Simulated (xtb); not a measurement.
xtb input (GFN1-xTB):

```bash
xtb mol.xyz --gfn 1 --sp --chrg -1 --uhf 0
```
mol.xyz:
```
3

Ga     1.26005344     0.41450614     0.33433270
I     -0.56240755     1.59728327    -1.49759632
I     -0.17460484    -1.83973025     1.30204323
```

From its output:

```
[ERROR] Program stopped due to fatal error
-3- Single point calculation terminated
-2- xtb_calculator_singlepoint: Electronic structure method terminated
-1- scf: Self consistent charge iterator did not converge
########################################################################
```

Convergence was not reached.
